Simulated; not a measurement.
Born–Oppenheimer molecular dynamics of CH2STe (5 atoms, charge 0, multiplicity 1). It starts from a relaxed structure.

Computed with an electronic-structure code, UHF/def2-SVP.

* ensemble: NVT, Nosé–Hoover chain
* time step: 0.5 fs
* steps asked: 100
* set temperature: 3000 K
* thermostat: time constant 3 fs, chain length 1
* seed: 867994

Frames 0.5 fs apart, positions in Å.

Velocities at 20.0 fs (Å/ps):

```
C 2.44 8.60 2.00
S -6.29 -5.77 4.11
Te 2.04 0.50 -0.23
H 20.82 -11.55 -77.39
H -108.37 28.96 -48.33
```

```xyz
5
Properties=species:S:1:pos:R:3 time_fs=20.0 energy_less_start_eV=0.361 T=3488
C -0.295 0.162 -0.092
S -0.547 -1.181 0.995
Te 1.837 -0.361 0.075
H -0.591 1.104 0.383
H -0.515 -0.077 -1.046
5
Properties=species:S:1:pos:R:3 time_fs=20.5 energy_less_start_eV=0.211 T=3229
C -0.293 0.166 -0.091
S -0.550 -1.184 0.997
Te 1.837 -0.361 0.075
H -0.581 1.098 0.345
H -0.569 -0.064 -1.073
5
Properties=species:S:1:pos:R:3 time_fs=21.0 energy_less_start_eV=0.178 T=2742
C -0.292 0.170 -0.090
S -0.553 -1.186 0.999
Te 1.838 -0.361 0.075
H -0.572 1.095 0.310
H -0.619 -0.051 -1.101
5
Properties=species:S:1:pos:R:3 time_fs=21.5 energy_less_start_eV=0.226 T=2164
C -0.291 0.173 -0.089
S -0.556 -1.189 1.000
Te 1.839 -0.361 0.075
H -0.564 1.095 0.279
H -0.664 -0.038 -1.127
5
Properties=species:S:1:pos:R:3 time_fs=22.0 energy_less_start_eV=0.305 T=1639
C -0.290 0.175 -0.088
S -0.558 -1.191 1.002
Te 1.840 -0.360 0.075
H -0.557 1.101 0.253
H -0.705 -0.025 -1.147
5
Properties=species:S:1:pos:R:3 time_fs=22.5 energy_less_start_eV=0.375 T=1248
C -0.289 0.177 -0.088
S -0.560 -1.193 1.003
Te 1.841 -0.360 0.075
H -0.552 1.112 0.231
H -0.740 -0.012 -1.162
5
Properties=species:S:1:pos:R:3 time_fs=23.0 energy_less_start_eV=0.419 T=1005
C -0.288 0.177 -0.089
S -0.562 -1.195 1.005
Te 1.841 -0.360 0.075
H -0.548 1.129 0.214
H -0.770 0.001 -1.170
5
Properties=species:S:1:pos:R:3 time_fs=23.5 energy_less_start_eV=0.438 T=881
C -0.287 0.178 -0.091
S -0.564 -1.197 1.006
Te 1.842 -0.360 0.075
H -0.545 1.149 0.201
H -0.794 0.014 -1.172
5
Properties=species:S:1:pos:R:3 time_fs=24.0 energy_less_start_eV=0.440 T=840
C -0.287 0.177 -0.093
S -0.565 -1.198 1.007
Te 1.842 -0.360 0.075
H -0.542 1.172 0.190
H -0.814 0.027 -1.168
5
Properties=species:S:1:pos:R:3 time_fs=24.5 energy_less_start_eV=0.433 T=856
C -0.286 0.177 -0.096
S -0.567 -1.200 1.008
Te 1.843 -0.360 0.075
H -0.539 1.197 0.182
H -0.830 0.040 -1.157
5
Properties=species:S:1:pos:R:3 time_fs=25.0 energy_less_start_eV=0.424 T=915
C -0.287 0.176 -0.100
S -0.569 -1.202 1.010
Te 1.843 -0.359 0.075
H -0.536 1.221 0.176
H -0.841 0.053 -1.140
5
Properties=species:S:1:pos:R:3 time_fs=25.5 energy_less_start_eV=0.416 T=1010
C -0.287 0.176 -0.104
S -0.571 -1.203 1.011
Te 1.844 -0.359 0.075
H -0.531 1.244 0.171
H -0.847 0.067 -1.118
```

Of the whole run (50 fs, mean temperature of the second half 3052 K): The conserved energy wandered by up to 7.3 meV per atom (net 4.5 meV per atom), which is poor conservation. A run of 0.05 ps of so small a system gives no equilibrium averages.

The run took 3.6 min on 1 thread of Arm Neoverse V1, on a shared host, peak memory 0.19 GiB.
